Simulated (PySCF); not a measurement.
## Structure elucidation problem

An unknown has the formula C5H11NO2Si. Its calculated NMR data are:

¹H NMR (400 MHz, computed): δ 3.98 (s, 6H), 1.46 (s, 2H), 0.34 (s, 3H).

¹³C{¹H} NMR (computed): δ 124.5, 53.4 (2C), 3.5, -5.4.

PySCF calculation with GFN2-xTB structure and σ from GIAO-PBE0/pcSseg-1; one averaged value for each set of equivalent atoms, a single conformation, relativity neglected, no solvent model.

δ = σ(ref) − σ, references computed at the same level: TMS for ¹H (σ = 31.72 ppm), ¹³C (σ = 186.93 ppm).

Which candidate is it?
A. CN[Si@H]1CCOC(=O)C1
B. C=C[Si]1(N)OCCCO1
C. CCO[SiH2]/N=C/C(C)=O
D. CO[C@@H]1[C@@H]([SiH3])[C@H]1C(N)=O
E. C/C(=N/[SiH3])[C@@H](C)OC=O
F. CO[Si](C)(CC#N)OC

Answers

F. 

- Rings plus π bonds: 2 (no ring in the answer).
- 4 carbon signals for 5 carbons: some carbons are equivalent by symmetry or fast rotation.
- Carbon types of the structure: 1 × C, 1 × CH2, 3 × CH3, which accounts for all hydrogens.
- δC 124.5: nitrile carbon; C≡N carbons fall here, among the sp2 signals but without a proton.
- δC 53.4: methyl carbon bonded to O; pulled downfield by the heteroatom.
- δC -5.4: methyl carbon bonded to Si; an electropositive neighbour leaves it electron-rich and shielded.
- δH 3.98: hydrogen on a methyl carbon bonded to O; its carbon carries O, which withdraws density.
- δH 0.34: hydrogen on a methyl carbon bonded to Si; an electropositive neighbour shields it, as in TMS itself.

The others: C/C(=N/[SiH3])[C@@H](C)OC=O would give 5 carbon signals, not 4; C=C[Si]1(N)OCCCO1 would give 7 signals for carbon-bound and other non-exchanging H, not 3; CO[C@@H]1[C@@H]([SiH3])[C@H]1C(N)=O would give 5 carbon signals, not 4; CN[Si@H]1CCOC(=O)C1 would give 5 carbon signals, not 4; CCO[SiH2]/N=C/C(C)=O would give 5 carbon signals, not 4.

Shifts are as computed. Against solution values, carbons near 30 ppm lie about +3 ppm off and those near 130 ppm about +5 ppm. Of 1211 compounds with measured shifts, 218 miss one by over three times the rms of a fit or turn the order of signals round; such compounds aren't used in these exercises. Multiplicities follow the n + 1 count of equivalent neighbours, as no J values were calculated; m marks all less simple cases, F and P coupling included.

Run times: 6 timed runs behind this (PBE0/pcSseg-1 NMR shielding; inputs of 20 atoms) needed 37 s to 1.8 min of wall time each (median 67 s), on one thread of various Arm Neoverse and Intel Xeon processors. The hosts were shared with other jobs, which can slow a run.
